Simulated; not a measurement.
`[ZnH][O][SiH2]Br` + `F[SiH3]` → `[SiH3]Br` + `F[SiH2][O][ZnH]` at 700 K and 1 bar (redistribution).

Calculated with an electronic-structure code (gas phase, PBE0-D4/def2-TZVP geometries, no zero-point term in ΔE). CCSD(T)/CBS adds triple-zeta CCSD(T) − MP2 to the extrapolated MP2 energy (def2 sets, frozen cores). This one scheme is used for every species. For Br outer-core shells are correlated without core-valence functions, which leaves a few kJ/mol of doubt a bond. Scalar relativity is left out up to krypton. Each species was taken in one conformer, which may not be the lowest.

| species | CCSD(T)/CBS energy (Eh) | H − E (kJ/mol) | S (J/(mol·K)) |
| --- | --- | --- | --- |
| `[ZnH][O][SiH2]Br` | -4717.86743 | 141.9 | 455.9 |
| `F[SiH3]` | -390.72345 | 108.4 | 291.4 |
| `[SiH3]Br` | -2864.23411 | 106.5 | 319.2 |
| `F[SiH2][O][ZnH]` | -2244.35972 | 143.8 | 432.2 |

H − E and S are ideal-gas, rigid-rotor, harmonic terms from PBE0-D4/def2-TZVP, for one conformer and one mirror image of each species. 1 Eh = 2625.50 kJ/mol, R = 8.31446 J/(mol·K).

Task: By hand: ΔE, ΔH, ΔS and ΔG.

Result: ΔE = (-2864.23411) + (-2244.35972) − (-4717.86743) − (-390.72345) = -0.00295 Eh = -7.7 kJ/mol. Δ(H − E) = 106.5 + 143.8 − 141.9 − 108.4 = 0.0, so ΔH = -7.7 kJ/mol. ΔS = 319.2 + 432.2 − 455.9 − 291.4 = 4.1 J/(mol·K). ΔG = -7.7 − 700 × (4.1)/1000 = -10.6 kJ/mol.

Task: By hand: the equilibrium constant, and the temperature at which ΔG would vanish if ΔH and ΔS stayed fixed.

Result: log₁₀ K = −ΔG/(RT ln 10) = 0.8. ΔH and −TΔS have one sign here, so there is no such temperature.

TΔS isn't small against ΔH here. A doubt of 5 kJ/mol in ΔE shifts log₁₀ K by 0.4 here. Other conformers and mirror images would add mixing entropy, several J/(mol·K) or more a flexible species. Modes under 60 cm⁻¹, often nearly free rotors, make the harmonic entropy too high. These are equilibria of isolated gas molecules and say nothing of rates. Largest T1 diagnostic: 0.015 (customary marks: 0.02 for closed shells, 0.045 for open ones).

ΔS is within the doubt of such terms, so its sign, and with it that verdict, could turn.

Wall times of runs on species here (5 to 7 atoms): PBE0-D4/def2-TZVP relaxation (4 runs), 2.8 to 42 s each; PBE0-D4/def2-TZVP vibrational analysis (4 runs), 7.5 s to 2.1 min each. They ran on 2 to 4 threads of AMD EPYC 9B14 or Arm Neoverse V1 (where recorded). Some hosts were shared, and the program was a development build.
